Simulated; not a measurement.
PBE against PBE0 for C2H8Ge2 (SMILES C=[CH][GeH2][GeH3]), multiplicity 1. Each level is taken at its own relaxed geometries (where no basis is named, def2-TZVP; DFT functionals carry a dispersion term only where D3 is named).

The structure compared is the lowest at PBE0 among those that both levels reach and that pass the checks made (modes over 15 cm⁻¹, clear bonding, no singlet with degenerate open orbitals and, where defined, T1 under 0.022 for singlets or 0.03 for open shells and <S²> within 0.1 of the pure value). Its geometry at PBE0:

```xyz
12

C     -2.2565    -0.7716     0.3720
C     -1.2389    -0.5966    -0.4630
Ge    -0.0025     0.8953    -0.3436
Ge     2.2348     0.1291     0.2088
H     -2.9257    -1.6238     0.2884
H     -2.4707    -0.0722     1.1753
H     -1.0726    -1.3304    -1.2489
H      0.0498     1.6453    -1.6897
H     -0.5153     1.8601     0.7425
H      2.2467    -0.5512     1.5880
H      3.2254     1.3058     0.2357
H      2.7246    -0.8890    -0.8362
```
Charge 0, spin multiplicity 1.

| quantity | PBE | PBE0 | PBE − PBE0 |
|---|---|---|---|
| C/[CH]=[GeH]/[GeH3] (Cs) above C=[CH][GeH2][GeH3] (C1) (kcal/mol) | 10.0 | 12.1 | -2.1 |
| complex of C2H4 + Ge2H4 (closest contact C···Ge 2.8 Å) (C1) above C=[CH][GeH2][GeH3] (C1) (kcal/mol) | 27.1 | 32.4 | -5.3 |
| mean C–C bond (Å) | 1.338 | 1.328 | +0.010 |
| mean C–Ge bond (Å) | 1.954 | 1.941 | +0.013 |
| mean C–H bond (Å) | 1.094 | 1.087 | +0.007 |
| mean Ge–Ge bond (Å) | 2.443 | 2.429 | +0.015 |
| mean Ge–H bond (Å) | 1.550 | 1.540 | +0.010 |
| highest mode (cm⁻¹) | 3125 | 3213 | -88 |
| harmonic zero-point energy (kcal/mol) | 49.22 | 50.94 | -1.72 |

Energy differences are electronic, without zero-point terms. The ab initio and DFT runs are restricted. Only some starts were tried; other isomers or loose complexes may lie lower. Modes are matched by rank, not by symmetry. 

PBE0 is itself an approximate functional, so these are differences between two approximations. Differences are taken before rounding.
Bonds are judged by distance (1.2 times the sum of covalent radii, 1.32 for bridging hydrogen, 1.5 where pieces are held stiffly; atoms across a flat four-ring of two O, N, S or halogen bridges, and doubly bridged s-block atoms, are not joined).
